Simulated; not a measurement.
`C[O][Ge][S]C` + H₂ → `C[O][GeH]` + CH₃SH  (hydrogenolysis of a Ge–S bond)

Isolated molecules relaxed with PBE0-D4/def2-TZVP; ΔE leaves out vibrations. CCSD(T)/CBS is the MP2 limit (def2-TZVPP, def2-QZVPP) plus CCSD(T) − MP2 in def2-TZVPP, frozen cores. This one scheme is used for every species. Functionals use def2-TZVPP. For Ge outer-core shells are correlated without core-valence functions, which leaves a few kJ/mol of doubt a bond. Scalar relativity is left out up to krypton. Each species was taken in one conformer, which may not be the lowest.

CCSD(T)/CBS gives +94.4 kJ/mol.

(1) Another level gave +90.1 kJ/mol. Which?
A. PBE-D4/def2-TZVPP
B. r2SCANh/def2-TZVPP
C. CCSD/def2-TZVPP
D. SCS-MP2/def2-TZVPP

Largest T1 diagnostic among the species: 0.016.

## Answers

(1) D. SCS-MP2/def2-TZVPP 90.1, CCSD/def2-TZVPP 79.5, r2SCANh 98.0, PBE-D4 102.8 kJ/mol.

From PBE to PBE0 (25 % exact exchange), in def2-TZVPP and without D4, ΔE moves by −6.8 kJ/mol. The D4 term adds +13.2 kJ/mol with B3LYP and +7.4 kJ/mol with PBE0; it sums over pairs of atoms, weighted by their polarisabilities, and B3LYP, whose exchange is more repulsive, gets the larger term.

B3LYP here is the variant with VWN-RPA as its local correlation; programs differ in this.

CCSD(T)/CBS has its own doubt, a few kJ/mol and more with outer-core shells, so smaller differences from it don't rank the levels.

Wall-clock times of runs on species here (2 to 11 atoms): PBE-D4/def2-TZVPP single point (4 runs), 0.1 to 2 s each; PBE0-D4/def2-TZVP vibrational analysis (4 runs), 0.15 s to 2.6 min each. They ran on 2 to 4 threads of Intel Xeon 6975P-C or Intel Xeon Platinum 8581C (where recorded). Some hosts were shared, so the times are rough. The program was a development build.
